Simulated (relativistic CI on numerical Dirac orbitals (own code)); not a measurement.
## Cf⁴⁸⁺: computed level list

Calculated at this level of theory: Dirac-Coulomb-Breit CI, orbitals from a KLI potential per configuration, a model potential for QED, unscaled Slater integrals (own radial code, finite nucleus).

Configurations in the expansion (outside the closed core [Ar] 3d10): 4s2 4p6 4d10 4f4, 4s2 4p6 4d10 4f3 5s, 4s2 4p5 4d10 4f5, 4s2 4p6 4d10 4f2 5s2, 4s 4p6 4d10 4f5, 4s2 4p6 4d10 4f2 5s 5p, 4s2 4p6 4d10 4f3 5d, 4s2 4p6 4d10 4f2 5p2, 4s2 4p6 4d9 4f3 5s2, 4s2 4p6 4d10 4f3 6s. Levels of other configurations are missing.

The lowest level is 4s2 4p6 4d10 4f4 5I_4, with 43 % of that term; Hund's rules for 4s2 4p6 4d10 4f4 give 5I with J = 4, in agreement.

| No. | Configuration | Term | J | E (cm⁻¹) | % | Next component (%) | jj configuration (%) |
| --- | --- | --- | --- | --- | --- | --- | --- |
| 1 | 4s2 4p6 4d10 4f4 | 5I | 4 | 0 | 43 | 38 3H | 4f5/2^4 (93) |
| 2 | 4s2 4p6 4d10 4f4 | 3F | 2 | 52841 | 37 | 18 3D | 4f5/2^4 (98) |
| 3 | 4s2 4p6 4d10 4f4 | 5I | 5 | 132303 | 71 | 24 3H | 4f5/2^3 4f7/2 (95) |
| 4 | 4s2 4p6 4d10 4f4 | 3P | 0 | 161549 | 58 | 31 5D | 4f5/2^4 (96) |
| 5 | 4s2 4p6 4d10 4f4 | 5I | 4 | 164037 | 33 | 20 3G | 4f5/2^3 4f7/2 (92) |
| 6 | 4s2 4p6 4d10 4f4 | 5F | 1 | 175101 | 61 | 33 3D | 4f5/2^3 4f7/2 (98) |
| 7 | 4s2 4p6 4d10 4f4 | 3K | 6 | 175614 | 41 | 34 5I | 4f5/2^3 4f7/2 (89) |
| 8 | 4s2 4p6 4d10 4f4 | 3L | 7 | 185079 | 36 | 35 3K | 4f5/2^3 4f7/2 (94) |
| 9 | 4s2 4p6 4d10 4f4 | 3G | 3 | 189316 | 44 | 25 5F | 4f5/2^3 4f7/2 (98) |
| 10 | 4s2 4p6 4d10 4f4 | 3M | 8 | 191212 | 32 | 26 1L | 4f5/2^3 4f7/2 (97) |
| 11 | 4s2 4p6 4d10 4f4 | 5G | 2 | 193041 | 41 | 15 3F | 4f5/2^3 4f7/2 (98) |
| 12 | 4s2 4p6 4d10 4f4 | 5G | 3 | 199837 | 39 | 30 3F | 4f5/2^3 4f7/2 (98) |
| 13 | 4s2 4p6 4d10 4f4 | 3P | 2 | 209573 | 30 | 23 5S | 4f5/2^3 4f7/2 (94) |
| 14 | 4s2 4p6 4d10 4f4 | 3G | 5 | 229278 | 25 | 23 3I | 4f5/2^3 4f7/2 (93) |
| 15 | 4s2 4p6 4d10 4f4 | 3F | 4 | 260111 | 26 | 21 1G | 4f5/2^3 4f7/2 (89) |
| 16 | 4s2 4p6 4d10 4f4 | 5D | 1 | 283996 | 63 | 37 3P | 4f5/2^3 4f7/2 (97) |
| 17 | 4s2 4p6 4d10 4f4 | 5I | 6 | 294270 | 55 | 28 3K | 4f5/2^2 4f7/2^2 (88) |
| 18 | 4s2 4p6 4d10 4f4 | 5G | 4 | 298590 | 25 | 17 3H | 4f5/2^3 4f7/2 (77) |
| 19 | 4s2 4p6 4d10 4f4 | 3H | 6 | 308700 | 31 | 24 3K | 4f5/2^3 4f7/2 (85) |
| 20 | 4s2 4p6 4d10 4f4 | 5I | 7 | 317619 | 51 | 35 3L | 4f5/2^2 4f7/2^2 (90) |
| 21 | 4s2 4p6 4d10 4f4 | 3G | 5 | 322530 | 26 | 26 5G | 4f5/2^3 4f7/2 (67) |
| 22 | 4s2 4p6 4d10 4f4 | 5D | 2 | 326622 | 38 | 14 3F | 4f5/2^3 4f7/2 (65) |
| 23 | 4s2 4p6 4d10 4f4 | 5D | 3 | 328320 | 28 | 23 3F | 4f5/2^3 4f7/2 (72) |
| 24 | 4s2 4p6 4d10 4f4 | 3M | 8 | 329599 | 39 | 31 5I | 4f5/2^2 4f7/2^2 (93) |
| 25 | 4s2 4p6 4d10 4f4 | 3H | 4 | 338073 | 28 | 20 5G | 4f5/2^2 4f7/2^2 (95) |
| 26 | 4s2 4p6 4d10 4f4 | 3I | 5 | 343130 | 18 | 17 3G | 4f5/2^2 4f7/2^2 (89) |
| 27 | 4s2 4p6 4d10 4f4 | 5F | 2 | 346349 | 54 | 33 1D | 4f5/2^2 4f7/2^2 (96) |
| 28 | 4s2 4p6 4d10 4f4 | 3G | 3 | 349247 | 45 | 27 5F | 4f5/2^2 4f7/2^2 (97) |
| 29 | 4s2 4p6 4d10 4f4 | 3P | 1 | 358297 | 62 | 24 5F | 4f5/2^2 4f7/2^2 (97) |
| 30 | 4s2 4p6 4d10 4f4 | 3M | 9 | 363542 | 72 | 28 3L | 4f5/2^2 4f7/2^2 (100) |
| 31 | 4s2 4p6 4d10 4f4 | 5S | 2 | 364404 | 34 | 23 1D | 4f5/2^2 4f7/2^2 (83) |
| 32 | 4s2 4p6 4d10 4f4 | 3L | 8 | 366669 | 62 | 33 1L | 4f5/2^2 4f7/2^2 (97) |
| 33 | 4s2 4p6 4d10 4f4 | 3F | 4 | 372379 | 45 | 16 5F | 4f5/2^2 4f7/2^2 (95) |
| 34 | 4s2 4p6 4d10 4f4 | 3P | 0 | 377006 | 91 | 8 5D | 4f5/2^2 4f7/2^2 (98) |
| 35 | 4s2 4p6 4d10 4f4 | 3H | 5 | 378478 | 43 | 21 3I | 4f5/2^2 4f7/2^2 (90) |
| 36 | 4s2 4p6 4d10 4f4 | 3I | 6 | 381258 | 53 | 29 3H | 4f5/2^2 4f7/2^2 (96) |
| 37 | 4s2 4p6 4d10 4f4 | 3F | 2 | 382849 | 40 | 28 5G | 4f5/2^2 4f7/2^2 (96) |
| 38 | 4s2 4p6 4d10 4f4 | 3I | 7 | 391788 | 41 | 32 1K | 4f5/2^2 4f7/2^2 (95) |
| 39 | 4s2 4p6 4d10 4f4 | 3D | 3 | 394572 | 38 | 38 3F | 4f5/2^2 4f7/2^2 (85) |
| 40 | 4s2 4p6 4d10 4f4 | 3H | 4 | 398506 | 23 | 21 1G | 4f5/2^2 4f7/2^2 (75) |
| 41 | 4s2 4p6 4d10 4f4 | 3H | 6 | 399721 | 34 | 33 1I | 4f5/2^2 4f7/2^2 (87) |
| 42 | 4s2 4p6 4d10 4f4 | 1N | 10 | 408658 | 51 | 49 3M | 4f5/2^2 4f7/2^2 (95) |
| 43 | 4s2 4p6 4d10 4f4 | 3H | 4 | 420645 | 39 | 26 3F | 4f5/2^2 4f7/2^2 (98) |
| 44 | 4s2 4p6 4d10 4f4 | 3K | 6 | 425670 | 39 | 35 5G | 4f5/2^2 4f7/2^2 (91) |
| 45 | 4s2 4p6 4d10 4f4 | 3H | 5 | 430725 | 29 | 28 3I | 4f5/2^2 4f7/2^2 (83) |

Energies count from the lowest computed level. Filled j subshells are mostly left out of the jj labels.

The mean weight of the leading LS term, summed over parents, in these 45 levels is 42 %, and that of the leading jj configuration (from the same eigenvectors) 91 %, so jj coupling describes them better and the LS labels are nominal.

At this charge energies of transitions that change n are usually good to better than 1 %, and those within a shell (Δn = 0) to a few per cent.

LS names give the leading component of a level, which can be under half, so a name can repeat, a term be missing and a line seem to break the LS rules.

Timing: the run behind this took 3.3 s of wall time on one thread (processor not recorded).
